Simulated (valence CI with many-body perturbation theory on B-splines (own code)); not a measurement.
Fl: fill in the table

Computed by configuration interaction combined with many-body perturbation theory (CI+MBPT): four valence electrons over a frozen Dirac-Fock core [Rn] 5f14 6d10, radial functions for each j: 11 s, 11 p, 9 d, 7 f, 5 g, 2 h, 1 i, with the one-electron correlation potential Σ1, the two-electron term Σ2, the three-electron term Σ3, Breit, model QED; selected CI, second order for the rest, scaled by the run's own slope (own B-spline code, finite nucleus).

Mean errors against measured p-block spectra of neutral and singly charged atoms are about 60 cm⁻¹ for light ones, 150 cm⁻¹ for heavy ones and 200 to 350 for 6p and 7p shells, the worst levels three or four times that. The list stops below the first excitations out of the core.

| Level | E (eV) |
| --- | --- |
| (7s^2 7p1/2^2) J=0 | 0.0000 |
| (7s^2 7p1/2 7p3/2) J=1 | 3.507 |
| (7s^2 7p1/2 7p3/2) J=2 | 3.781 |
| (7s^2 7p1/2 8s) J=0 | ? |
| (7s^2 7p1/2 8s) J=1 | 5.443 |
| (7s^2 7p1/2 8p1/2) J=1 | 6.371 |
| (7s^2 7p1/2 8p1/2) J=0 | 6.535 |
| (7s^2 7p1/2 8p3/2) J=1 | ? |
| (7s^2 7p1/2 8p3/2) J=2 | 6.821 |
| (7s^2 7p1/2 7d3/2) J=2 | ? |
| (7s^2 7p1/2 7d3/2) J=1 | 6.940 |
| (7s^2 7p1/2 7d5/2) J=2 | ? |
| (7s^2 7p1/2 7d5/2) J=3 | 6.950 |
| (7s^2 7p1/2 9s) J=0 | ? |
| (7s^2 7p1/2 9s) J=1 | 7.112 |

Levels are named by their leading jj configuration (3d3/2^4 stands for four electrons in 3d with j = 3/2), which in mixed levels can hold well under half, so a name can repeat and another be missing.

(1) The levels stand in rising order. What does the calculation give for the missing energies?

Results:

(1) (7s^2 7p1/2 8s) J=0 5.401; (7s^2 7p1/2 8p3/2) J=1 6.800; (7s^2 7p1/2 7d3/2) J=2 6.888; (7s^2 7p1/2 7d5/2) J=2 6.941; (7s^2 7p1/2 9s) J=0 7.102.

The calculation behind this took 3.3 min of wall time on one thread of Intel Xeon at 2.3 GHz. The host was shared with other jobs, which can slow a run.
